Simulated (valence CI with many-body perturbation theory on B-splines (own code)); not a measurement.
Results of a calculation; reference values are marked as such.
**Hyperfine factors and g values of Mt³⁶⁺**

Level of theory: configuration interaction combined with many-body perturbation theory (CI+MBPT): five valence electrons over a frozen Dirac-Fock core [Xe] 4f14, a basis of 7 s, 7 p, 8 d, 6 f, 4 g, 1 h functions for each j, with the one-electron correlation potential Σ1, the two-electron term Σ2, the three-electron term Σ3, Breit, model QED; selected CI, second order for the rest (own B-spline code, finite nucleus).

No measured spectrum was set against this ion. As an estimate, large intervals hold to a few tenths of a per cent, small ones and those within an open d or f shell to about a per cent. The list stops below the first excitations out of the core. Only levels of the ground parity were solved; by the run's estimate the other parity begins above the list, which can be wrong where configurations are misplaced.

A/g_I is the dipole constant over the nuclear g factor μ/I (μ in nuclear magnetons, uniformly magnetised nucleus), B/Q the quadrupole constant per barn. Both hold the static response of the core; the bare values leave it out. Large factors of s and p1/2 electrons are usually good to 5 to 10 %; those of open d and f shells near neutrality can be off by tens of per cent, and small factors of p3/2, d and f electrons come from cancelling terms and can be off by a factor of two or in sign, in half-filled shells by more. B is blank for J = 1/2, where it vanishes, and for nearly pure S terms. Energies count from the lowest level.

Levels are named by their leading jj configuration (3d3/2^4 stands for four electrons in 3d with j = 3/2), which in mixed levels can hold well under half, so a name can repeat and another be missing. Letters in brackets count levels of one name in rising energy.

| Level | E (cm⁻¹) | g | A/g_I (MHz) | A/g_I bare | B/Q (MHz/b) | B/Q bare |
| --- | --- | --- | --- | --- | --- | --- |
| (5d3/2^4 5d5/2) J=5/2 | 0 | 1.248 | 7520 | 11100 | 25100 | 22300 |
| (5d3/2^3 5d5/2^2) J=5/2 [a] | 233090 | 1.333 | 1880 | 5740 | 7510 | 6390 |
| (5d3/2^3 5d5/2^2) J=7/2 [a] | 261550 | 1.176 | 9950 | 12400 | 31700 | 29000 |
| (5d3/2^3 5d5/2^2) J=3/2 [a] | 265460 | 1.131 | 14400 | 17100 | 23400 | 21400 |
| (5d3/2^3 5d5/2^2) J=11/2 | 268800 | 1.099 | 15000 | 17100 | -6000 | -6480 |
| (5d3/2^3 5d5/2^2) J=9/2 | 279770 | 1.135 | 12700 | 15100 | 29200 | 26500 |
| (5d3/2^3 5d5/2^2) J=5/2 [b] | 288260 | 1.125 | 13500 | 15800 | -2530 | -2130 |
| (5d3/2^3 5d5/2^2) J=1/2 | 297970 | 1.728 | -17500 | -10000 |  |  |
| (5d3/2^3 5d5/2^2) J=7/2 [b] | 298340 | 1.062 | 17200 | 19200 | -35400 | -32400 |
| (5d3/2^3 5d5/2^2) J=3/2 [b] | 342400 | 0.808 | 30800 | 30600 | -33000 | -30300 |
| (5d3/2^2 5d5/2^3) J=5/2 [a] | 491670 | 1.344 | -256 | 3210 | 1050 | 972 |
| (5d3/2^2 5d5/2^3) J=7/2 [a] | 514340 | 1.215 | 7900 | 10700 | -467 | -429 |
| (5d3/2^2 5d5/2^3) J=11/2 | 519060 | 1.098 | 14600 | 16600 | 199 | 207 |
| (5d3/2^2 5d5/2^3) J=9/2 [a] | 522130 | 1.148 | 11800 | 14100 | -1910 | -1760 |
| (5d3/2^2 5d5/2^3) J=1/2 [a] | 530200 | 0.427 | 54300 | 51900 |  |  |
| (5d3/2^2 5d5/2^3) J=13/2 | 534770 | 1.073 | 16100 | 18000 | -49.9 | -14.4 |
| (5d3/2^2 5d5/2^3) J=3/2 [a] | 536460 | 1.164 | 11200 | 13700 | -67.9 | -149 |
| (5d3/2^2 5d5/2^3) J=5/2 [b] | 538140 | 1.020 | 19100 | 20500 | -2160 | -1880 |
| (5d3/2^2 5d5/2^3) J=9/2 [b] | 554390 | 1.109 | 14000 | 16100 | 572 | 539 |
| (5d3/2^2 5d5/2^3) J=7/2 [b] | 558620 | 0.989 | 21100 | 22300 | -784 | -669 |
| (5d3/2^2 5d5/2^3) J=5/2 [c] | 561310 | 1.057 | 17000 | 18700 | 1600 | 1360 |
| (5d3/2^2 5d5/2^3) J=3/2 [b] | 561730 | 0.870 | 27700 | 28100 | 1960 | 1880 |
| (5d3/2^2 5d5/2^3) J=1/2 [b] | 576650 | 1.745 | -21900 | -15200 |  |  |
| (5d3/2^2 5d5/2^3) J=7/2 [c] | 579900 | 1.034 | 18500 | 20100 | 373 | 305 |
| (5d3/2^2 5d5/2^3) J=9/2 [c] | 600290 | 1.106 | 14200 | 16300 | 5140 | 4850 |
| (5d3/2^2 5d5/2^3) J=3/2 [c] | 631740 | 1.185 | 9760 | 12400 | -4300 | -3990 |
| (5d3/2^2 5d5/2^3) J=5/2 [d] | 644270 | 1.182 | 9850 | 12500 | 3950 | 3740 |
| (5d3/2 5d5/2^4) J=5/2 [a] | 779200 | 1.263 | 3910 | 6660 | -8990 | -7810 |
| (5d3/2 5d5/2^4) J=7/2 [a] | 802930 | 1.187 | 9580 | 12200 | -33700 | -30900 |
| (5d3/2 5d5/2^4) J=3/2 [a] | 808100 | 1.029 | 17100 | 18100 | -24100 | -22000 |
| (5d3/2 5d5/2^4) J=11/2 | 810450 | 1.079 | 15500 | 17300 | 5730 | 6260 |
| (5d3/2 5d5/2^4) J=9/2 | 823710 | 1.121 | 13100 | 15200 | -32800 | -29900 |
| (5d3/2 5d5/2^4) J=5/2 [b] | 833970 | 1.114 | 13600 | 15600 | 4830 | 4330 |
| (5d3/2 5d5/2^4) J=7/2 [b] | 841460 | 1.027 | 18300 | 19700 | 38300 | 35100 |
| (5d3/2 5d5/2^4) J=1/2 | 853540 | 1.422 | -9870 | -7530 |  |  |
| (5d3/2 5d5/2^4) J=3/2 [b] | 895220 | 0.853 | 29700 | 30300 | 36200 | 33300 |

The run behind this took 4.6 min of wall time on one thread of Arm Neoverse V2. The host was shared with other jobs, which can slow a run.
